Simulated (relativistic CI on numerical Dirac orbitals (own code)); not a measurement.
Sensitivity of the levels of Lv XC to α and to the nuclear radius

Method of calculation: Dirac-Coulomb-Breit CI, separate exchange-only KLI orbitals for each configuration, derivatives by finite differences, unscaled Slater integrals, QED left out (own radial code, finite nucleus).

CI space (outside the closed core [Ne]): 3s²3p⁶3d⁹, 3s²3p⁵3d¹⁰, 3s3p⁶3d¹⁰, 3s²3p⁶3d⁸4s, 3s²3p⁶3d⁸4p, 3s²3p⁶3d⁸4d, 3s²3p⁴3d¹⁰4s, 3s²3p⁵3d⁹4s. Levels of other configurations are missing.

With x = (α/α₀)² − 1 an excitation energy changes as ω = ω₀ + qx; K = 2q/ω₀ is the relative enhancement. Terms are leading LS components, so labels can repeat. The field-shift factor is F = δν/δ⟨r²⟩ for the transition from the lowest level.

Lowest level 3s²3p⁶3d⁹ ²D5/2.

```csv
Level,ω₀ (cm⁻¹),q (cm⁻¹),K,F (GHz/fm²)
3s²3p⁶3d⁹ ²D3/2,4517420,4.739e+06,2.1,1760
3s²3p⁵3d¹⁰ ²P°3/2,10323165,5.412e+06,1.05,3360
3s²3p⁶3d⁸4s ⁴F9/2,33898434,-2.186e+07,-1.29,191000
3s²3p⁶3d⁸4s ²F7/2,33954466,-2.182e+07,-1.29,190000
3s²3p⁶3d⁸4s ²D5/2,34053959,-2.183e+07,-1.28,191000
3s²3p⁶3d⁸4s ²D3/2,34084358,-2.18e+07,-1.28,191000
3s²3p⁶3d⁸4s ²S1/2,34386625,-2.177e+07,-1.27,191000
3s²3p⁶3d⁸4p ⁴D°7/2,35633040,-2.193e+07,-1.23,54200
3s²3p⁶3d⁸4p ²G°9/2,35650833,-2.193e+07,-1.23,54000
3s²3p⁶3d⁸4p ²P°3/2,35784070,-2.19e+07,-1.22,54200
3s²3p⁶3d⁸4p ²F°5/2,35793918,-2.19e+07,-1.22,54100
3s²3p⁶3d⁸4p ²P°1/2,36121367,-2.184e+07,-1.21,54100
3s²3p⁵3d¹⁰ ²P°1/2,37697371,5.769e+07,3.06,-128000
```

At this charge energies of transitions that change n are usually good to better than 1 %, and those within a shell (Δn = 0) to a few per cent.
